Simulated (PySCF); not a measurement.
CH5AlO2S, singlet, geometry from GFN2-xTB (such geometries of metal compounds can be far from the true shape); M062X/6-31G, IEF-PCM(2-propanol) (PySCF).

PySCF was given this input:
```python
from pyscf import gto, scf, dft, solvent

mol = gto.M(
    atom='''
Al    0.167007    0.709818    0.472184
O     1.059395    2.071508    0.273205
H     1.615856    2.781194   -0.006966
O    -0.754910    0.272842    1.763554
H    -1.206508    0.234812    2.593208
S     0.212878   -0.712302   -1.208691
C    -0.867875   -2.088662   -0.662322
H    -1.264226   -1.888978    0.326784
H    -0.273742   -2.997100   -0.652946
H    -1.677144   -2.183553   -1.379554
''',
    basis='6-31g',
    charge=0,
    spin=0,
    verbose=4,
)

mf = dft.RKS(mol)
mf.xc = 'm062x'
mf = mf.PCM()
mf.with_solvent.method = 'IEF-PCM'
mf.with_solvent.eps = 19.264
mf.kernel()
```

Output, abridged:

```
PySCF version 2.14.0

[INPUT] verbose = 4
[INPUT] num. atoms = 10
[INPUT] num. electrons = 56
[INPUT] charge = 0
[INPUT] spin (= nelec alpha-beta = 2S) = 0
[INPUT] symmetry False subgroup None
[INPUT] Mole.unit = angstrom
[INPUT] Symbol           X                Y                Z      unit          X                Y                Z       unit  Magmom
[INPUT]  1 Al     0.167007000000   0.709818000000   0.472184000000 AA    0.315597490885   1.341361618287   0.892298440402 Bohr   0.0
[INPUT]  2 O      1.059395000000   2.071508000000   0.273205000000 AA    2.001966407734   3.914582784846   0.516282625862 Bohr   0.0
[INPUT]  3 H      1.615856000000   2.781194000000  -0.006966000000 AA    3.053525296735   5.255694959284  -0.013163832184 Bohr   0.0
[INPUT]  4 O     -0.754910000000   0.272842000000   1.763554000000 AA   -1.426573148695   0.515596655279   3.332634065881 Bohr   0.0
[INPUT]  5 H     -1.206508000000   0.234812000000   2.593208000000 AA   -2.279969687097   0.443730370761   4.900452904031 Bohr   0.0
[INPUT]  6 S      0.212878000000  -0.712302000000  -1.208691000000 AA    0.402281117945  -1.346055697980  -2.284094959227 Bohr   0.0
[INPUT]  7 C     -0.867875000000  -2.088662000000  -0.662322000000 AA   -1.640046060357  -3.946999146786  -1.251607186274 Bohr   0.0
[INPUT]  8 H     -1.264226000000  -1.888978000000   0.326784000000 AA   -2.389040899554  -3.569651075329   0.617532261890 Bohr   0.0
[INPUT]  9 H     -0.273742000000  -2.997100000000  -0.652946000000 AA   -0.517297408791  -5.663698167934  -1.233889114130 Bohr   0.0
[INPUT] 10 H     -1.677144000000  -2.183553000000  -1.379554000000 AA   -3.169342831458  -4.126317148472  -2.606979234048 Bohr   0.0

nuclear repulsion = 278.491996557025
number of shells = 39
number of NR pGTOs = 178
number of NR cGTOs = 63
basis = 6-31g
ecp = {}

******** <class 'pyscf.solvent._attach_solvent.PCMRKS'> ********
method = PCMRKS
initial guess = minao
damping factor = 0
level_shift factor = 0
DIIS = <class 'pyscf.scf.diis.CDIIS'>
diis_start_cycle = 1
diis_space = 8
diis_damp = 0
SCF conv_tol = 1e-09
SCF conv_tol_grad = None
SCF max_cycles = 50
direct_scf = True
direct_scf_tol = 1e-13
XC library pyscf.dft.libxc version 7.1.2
    S. Lehtola, C. Steigemann, M. J. T. Oliveira, and M. A. L. Marques,  SoftwareX 7, 1–5 (2018)
XC functionals = m062x
    Y. Zhao and D. G. Truhlar,  Theor. Chem. Acc. 120, 215 (2008)
    Y. Zhao and D. G. Truhlar,  Theor. Chem. Acc. 120, 215 (2008)
radial grids:
    Treutler-Ahlrichs [JCP 102, 346 (1995); DOI:10.1063/1.469408] (M4) radial grids

becke partition: Becke, JCP 88, 2547 (1988); DOI:10.1063/1.454033
pruning grids: <function nwchem_prune>
grids dens level: 3
symmetrized grids: False
atomic radii adjust function: <function treutler_atomic_radii_adjust>
small_rho_cutoff = 0
******** <class 'pyscf.solvent.pcm.PCM'> (In testing) ********

WARN: PCM is an experimental feature. It is still in testing.
Features and APIs may be changed in the future.

lebedev_order = 29 (302 grids per sphere)
eps = 19.264
frozen = False
Set gradient conv threshold to 3.16228e-05
Initial guess from minao.
tot grids = 129384
PCM E_diel = -0.000627252633908926
Solvent Energy = -0.000627252633908926
init E= -832.465656850987
  HOMO = -0.289694050403428  LUMO = -0.065063248393795  gap/eV = 6.11252
PCM E_diel = -0.0195013958335387
Solvent Energy = -0.0195013958335387
cycle= 1 E= -831.931970644788  delta_E= 0.534  |g|= 0.876  |ddm|= 2.88
  HOMO = -0.245012141152729  LUMO = 0.0410262578932807  gap/eV = 7.78350
PCM E_diel = -0.015087994704304
Solvent Energy = -0.015087994704304
cycle= 2 E= -831.887003851528  delta_E= 0.045  |g|= 1.03  |ddm|= 1.38
  HOMO = -0.288316167080456  LUMO = 0.0183369173259949  gap/eV = 8.34446
PCM E_diel = -0.0156697757829298
Solvent Energy = -0.0156697757829298
cycle= 3 E= -832.08173953994  delta_E= -0.195  |g|= 0.048  |ddm|= 0.727
  HOMO = -0.30006379065194  LUMO = 0.0193879384417179  gap/eV = 8.69272
PCM E_diel = -0.0164300850290447
Solvent Energy = -0.0164300850290447
cycle= 4 E= -832.082276323311  delta_E= -0.000537  |g|= 0.0199  |ddm|= 0.0915
  HOMO = -0.294539337828512  LUMO = 0.0205144730204345  gap/eV = 8.57305
PCM E_diel = -0.0162290761806924
Solvent Energy = -0.0162290761806924
cycle= 5 E= -832.082418553757  delta_E= -0.000142  |g|= 0.00184  |ddm|= 0.0355
  HOMO = -0.29462580670208  LUMO = 0.0204676308759759  gap/eV = 8.57413
PCM E_diel = -0.0162680547879846
Solvent Energy = -0.0162680547879846
cycle= 6 E= -832.08242027315  delta_E= -1.72e-06  |g|= 0.0012  |ddm|= 0.00561
  HOMO = -0.294645806082944  LUMO = 0.0204468927737893  gap/eV = 8.57411
PCM E_diel = -0.01627050166047
Solvent Energy = -0.01627050166047
cycle= 7 E= -832.082420709913  delta_E= -4.37e-07  |g|= 0.000198  |ddm|= 0.00148
  HOMO = -0.2946369458489  LUMO = 0.0204364199355318  gap/eV = 8.57358
PCM E_diel = -0.0162738727262005
Solvent Energy = -0.0162738727262005
cycle= 8 E= -832.082420735634  delta_E= -2.57e-08  |g|= 5.49e-05  |ddm|= 0.000714
  HOMO = -0.29463599179199  LUMO = 0.0204374915486645  gap/eV = 8.57359
PCM E_diel = -0.0162741472409969
Solvent Energy = -0.0162741472409969
cycle= 9 E= -832.082420736283  delta_E= -6.49e-10  |g|= 2.14e-05  |ddm|= 6.43e-05
  HOMO = -0.294635343881984  LUMO = 0.0204382155319098  gap/eV = 8.57359
PCM E_diel = -0.0162741445098212
Solvent Energy = -0.0162741445098212
Extra cycle  E= -832.082420736302  delta_E= -1.84e-11  |g|= 2.46e-05  |ddm|= 3.94e-05
converged SCF energy = -832.082420736302
```
